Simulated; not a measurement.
AlF2 (SMILES [F][Al][F]), doublet, at a GFN2-xTB geometry (such geometries of metal compounds can be far from the true shape).

The input:
Input:
```yaml
crystal:
  periodic: [false, false, false]
  atoms:
    - {symbol: Al, position_ang: [-0.00451449, 0.34922303, 0.00195349]}
    - {symbol: F, position_ang: [1.55484400, -0.23215983, -0.00125071]}
    - {symbol: F, position_ang: [-1.54832307, -0.27227344, -0.00157100]}
basis:
  gaussian:
    orbitals: pcseg-1.json
hamiltonian:
  xc: {name: SVWN5}
magnetization: {spin_polarized: true, initial_magnetization: 1}
```
The basis file holds pcseg-1 in the JSON format of the Basis Set Exchange.

**Question.** What does this run give for the total energy, number of basis functions, <S^2>?

**Answer.** 
```
Quantity                         Result
-------------------------  ------------
total energy               -439.8559 Eh
number of basis functions            46
<S^2>                             0.751
```
